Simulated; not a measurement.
C₁₈H₁₈FeN₃O₆⁺, that is Fe(3-CNacac)3 with one electron fewer. Charge 1, multiplicity 1. Geometry PBE-D4/def2-SVP, that of the neutral doublet.

```csv
atom,x (Å),y (Å),z (Å)
Fe1,0.065,-0.166,0.025
O2,-0.891,-0.504,1.624
C3,-2.026,-0.009,1.915
C4,-2.532,-0.273,3.309
C5,-2.836,0.742,0.998
C6,-4.089,1.242,1.462
N7,-5.119,1.659,1.847
C8,-2.506,0.928,-0.381
C9,-3.490,1.602,-1.301
O10,-1.415,0.539,-0.918
H11,-2.733,0.684,3.833
H12,-3.495,-0.823,3.280
H13,-1.782,-0.856,3.871
H14,-3.767,2.602,-0.911
H15,-3.048,1.699,-2.308
H16,-4.431,1.018,-1.362
O17,1.638,-0.767,0.925
C18,2.091,-1.956,0.963
C19,3.366,-2.153,1.740
C20,1.471,-3.080,0.329
C21,2.092,-4.357,0.457
N22,2.604,-5.412,0.562
C23,0.253,-2.986,-0.419
C24,-0.331,-4.228,-1.041
O25,-0.396,-1.909,-0.605
H26,3.197,-2.850,2.586
H27,4.144,-2.618,1.102
H28,3.721,-1.181,2.125
H29,-0.504,-5.006,-0.271
H30,-1.280,-3.979,-1.548
H31,0.380,-4.663,-1.772
O32,0.387,1.576,0.688
C33,0.848,2.547,-0.002
C34,0.888,3.885,0.688
C35,1.332,2.424,-1.342
C36,1.807,3.600,-1.994
N37,2.195,4.571,-2.535
C38,1.460,1.171,-2.032
C39,2.112,1.134,-3.389
O40,1.073,0.054,-1.561
H41,1.935,4.234,0.799
H42,0.362,4.652,0.084
H43,0.418,3.801,1.684
H44,3.150,1.522,-3.337
H45,2.117,0.097,-3.769
H46,1.566,1.791,-4.097
```

B3LYP takes the VWN-RPA correlation. Single mean-field runs in def2-TZVP are fitted with def2-universal-jkfit. At PBE-D4/def2-TZVP, r2SCAN-D4/def2-TZVP an occupied level lies above an empty one.

Q: Estimate the orbital energies around the gap (eV) with HF/def2-TZVP, PBE-D4/def2-TZVP, r2SCAN-D4/def2-TZVP, r2SCANh-D4/def2-TZVP, B3LYP-D4/def2-TZVP.

A: 
```csv
orbital,HF/def2-TZVP,PBE-D4/def2-TZVP,r2SCAN-D4/def2-TZVP,r2SCANh-D4/def2-TZVP,B3LYP-D4/def2-TZVP
HOMO−5,-15.62,-10.53,-10.81,-11.34,-11.88
HOMO−4,-15.55,-10.38,-10.60,-11.16,-11.80
HOMO−3,-15.30,-10.08,-10.32,-11.03,-11.70
HOMO−2,-13.48,-9.88,-10.16,-11.02,-11.32
HOMO−1,-13.46,-9.46,-9.95,-10.61,-10.85
HOMO,-13.20,-9.11,-9.52,-10.08,-10.33
LUMO,-5.49,-9.42,-9.62,-9.57,-9.39
LUMO+1,-3.70,-7.08,-6.94,-6.51,-6.20
LUMO+2,-3.62,-6.84,-6.65,-6.23,-5.99
LUMO+3,-2.00,-6.49,-6.37,-6.04,-5.81
LUMO+4,-1.86,-6.45,-6.33,-5.97,-5.70
LUMO+5,-1.54,-6.20,-6.05,-5.69,-5.44
```

Time and hardware: 5 timed runs behind this (inputs of 46 atoms) took 8 to 11 s of wall time each (median 8.5 s), on one NVIDIA H100 GPU, with 2 threads of AMD EPYC 7R13. Among them: B3LYP-D4/def2-TZVP single point, 8.5 s; r2SCAN-D4/def2-TZVP single point, 8.5 s; r2SCANh-D4/def2-TZVP single point, 9.5 s; PBE-D4/def2-TZVP single point, 11 s. Launch command: `dft run in.yaml --threads 2 --pin off --events-out ev --progress --plain --max-ram 22528MiB --backend cuda --devices 0, --max-vram 18GiB`. Each time covers all that its run computed. The hosts and some GPUs were shared, so the times are rough. The program was a development build.
